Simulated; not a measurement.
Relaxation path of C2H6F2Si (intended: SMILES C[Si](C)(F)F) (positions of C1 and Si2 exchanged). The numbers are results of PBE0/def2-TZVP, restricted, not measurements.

```xyz
11

C      0.0555     0.6641    -0.2814
Si     1.4424    -0.5807    -0.1748
C     -1.4968    -0.0702     0.4506
F      0.4792     2.0524     0.5766
F     -0.2189     1.0629    -1.8965
H      1.1633    -1.4941    -0.7391
H      2.3649    -0.1444    -0.6098
H      1.6226    -0.8432     0.8879
H     -2.3210     0.6696     0.3873
H     -1.7752    -0.9837    -0.1139
H     -1.3159    -0.3327     1.5132
```
Charge 0, spin multiplicity 1.

Energy above the end point at the optimiser's evaluations (trial steps that it rejected included):

(evaluation, kcal/mol): (1, 243.37); (2, 66.39); (3, 34.06); (4, 6.20); (5, 1.04); (6, 1.00); (7, 0.03); (8, 0.01); (9, 0.00); (10, 0.00); (11, 0.00)

Distances along the way (Å):

| evaluation | C1–H6 | C1–H7 | C1–H8 | Si2–C3 |
|---|---|---|---|---|
| 1 | 2.47 | 2.47 | 2.47 | 3.05 |
| 3 | 2.68 | 2.51 | 2.68 | 2.95 |
| 5 | 2.83 | 2.70 | 2.83 | 2.97 |
| 7 | 2.77 | 2.78 | 2.77 | 2.93 |
| 9 | 2.78 | 2.78 | 2.78 | 2.93 |
| 11 | 2.78 | 2.78 | 2.78 | 2.93 |

Outcome: the exchange already puts three H on Si and both F and the methyl group on C1; the relaxation keeps these neighbours and ends in that isomer, SMILES CC(F)(F)[SiH3]; minimum (Cs). Another start of this set ends 114.9 kcal/mol lower at this level (the intended structure, SMILES C[Si](C)(F)F; C2v).
